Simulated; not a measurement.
Task: Excited configurations of the americium ion Am64+: one electron is placed in a higher orbital outside [Ar] 3d10 4s2. The ground configuration is [Ar] 3d10 4s2 4p1. Calculated with a radial shooting solver on a logarithmic mesh with Libxc functionals: scalar-relativistic Kohn-Sham, LDA (Slater exchange, Perdew-Wang correlation), spin-polarised, spherical densities, finite nucleus; open shells are filled with parallel spins first (spin-orbit coupling, left out, can overturn this in heavy ions); Fermi nuclear charge, rms radius 5.9048 fm. Excitation = E - E(ground); binding = E(ion) - E, where the ion is the core of charge +65; n* = 65/sqrt(2 binding) in atomic units. These energies are relativistic, and a one-electron ion of charge +65 with no core already has n* below n in this formula (scalar-relativistic equation, point nucleus: 5s 4.898, 5d 4.972, 5f 4.985, 6f 5.982, 7p 6.937, 7d 6.967). The quantum defect is therefore taken as that value minus n*, so that it holds no relativistic shift of the bare ion.

outer orbital  excitation (eV)  binding (eV)     n*  quantum defect  eigenvalue (eV)  <r> (bohr)
5s                      1525.5        2934.7  4.426           0.472          -2914.5      0.4536
5d                      1915.5        2544.7  4.753           0.219          -2525.3      0.4769
5f                      2050.0        2410.1  4.884           0.101          -2388.8      0.4568
6f                      2796.1        1664.1  5.877           0.104          -1651.2      0.7044
7p                      3137.6        1322.6  6.593           0.344          -1314.2      0.9893

Estimate the row for 7d.

Result: excitation (eV) 3198.5; binding (eV) 1261.7; n* 6.750; quantum defect 0.217; eigenvalue (eV) -1253.3; <r> (bohr) 1.007. The Delta-SCF ionisation energy is 4460.2 eV (NIST Atomic Spectra Database: 4733 eV, theoretical). Self-interaction in the functional shifts the binding energies and quantum defects, so they are the method's values and not measured ones. Open shells are spherical and high-spin; term and fine-structure splittings are not resolved. Spin-orbit splitting is averaged out at the scalar-relativistic level.

Cost: 8 timed runs behind this needed 0.15 to 0.22 s of wall time each (median 0.18 s), on one thread (processor not recorded).
